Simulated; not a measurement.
Basis-set extrapolation for `CN([SiH3])[SiH2]O` (PBE0-D4/def2-TZVP geometry, frozen core). Multiplicity 1, RHF reference.

```json
{"": "HF", "def2-TZVPP": "-750.473992", "def2-QZVPP": "-750.501460"}
{"": "MP2 correlation", "def2-TZVPP": "-0.881689", "def2-QZVPP": "-0.946185"}
{"": "CCSD(T) correlation", "def2-TZVPP": "-0.969519", "def2-QZVPP": "not run"}
```

Energies in hartree. Use E(X) = E(∞) + A·exp(−7.88·√X) for Hartree–Fock and E(X) = E(∞) + B·X^(−2.97) for correlation, with X = 3 and 4, and add CCSD(T) minus MP2 of the smaller set to the MP2 limit.

Q: What is the CCSD(T) energy at the basis-set limit?

A: HF limit: -750.501460 + (-0.027468) × 0.13774 = -750.50524. MP2 limit: -0.946185 + (-0.064496) × 0.74074 = -0.99396. Higher-order term: -0.969519 − (-0.881689) = -0.08783. Total: -751.58703 hartree, 376.8 kJ/mol below CCSD(T)/def2-TZVPP.

Wall times of runs on this molecule (14 atoms): PBE0-D4/def2-TZVPP single point, 4.1 s; PBE0-D4/def2-TZVP relaxation, 60 s. They ran on one NVIDIA H100 GPU, with 2 threads of AMD EPYC 7R13. The hosts and some GPUs were shared with other jobs. The program was a development build.
